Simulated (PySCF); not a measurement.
# Electron correlation in Au³⁺ (gold, charge +3)

[Xe] 4f14 5d8, high-spin 3F determinant. All numbers are calculated (PySCF 2.14, the spin-free X2C one-electron Hamiltonian (Gaussian nucleus), in x2c-TZVPPall (11s7p7d3f1g, 97 functions)). Frozen: [Xe] 4f14; 8 electrons correlated.

```csv
level,correlation energy (mhartree)
CCSD,-183.03
(T),-4.00
CCSD(T),-187.03
```

Diagnostics: T1 = 0.0018, D1 = 0.0029, largest double amplitude 0.024.

Spin-orbit coupling, absent here, splits the open shell strongly.

Cost of the coupled-cluster step: of the order of 17 core-seconds, for 8 correlated electrons.
